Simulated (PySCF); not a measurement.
The PySCF input:
```python
from pyscf import gto, scf, cc

mol = gto.Mole()
mol.atom = '''
    B     0.000000    0.000000    0.000000
    H    -0.000000   -0.000000   -1.175355
    H     0.000000    0.000000    1.175355
'''
mol.basis = 'def2-svp'
mol.charge = 1
mol.spin = 0
mol.verbose = 4
mol.build()

mf = scf.RHF(mol)
mf.kernel()

mycc = cc.CCSD(mf)
mycc.level_shift = 0.2
mycc.kernel()
et = mycc.ccsd_t()
print('E(CCSD(T)) = %.10f' % (mycc.e_tot + et))
```

Q: What does this run give for the nuclear repulsion energy, coupled-cluster correlation energy (without the perturbative part), total energy, T1 diagnostic, SCF-reference HOMO-LUMO gap?

A: 
```json
{
 "nuclear_repulsion_energy": "4.7274 Eh",
 "coupled-cluster correlation energy (without the perturbative part)": "-0.0750 Eh",
 "total_energy": "-25.5235 Eh",
 "T1 diagnostic": "0.005",
 "SCF-reference HOMO-LUMO gap": "17.93 eV"
}
```
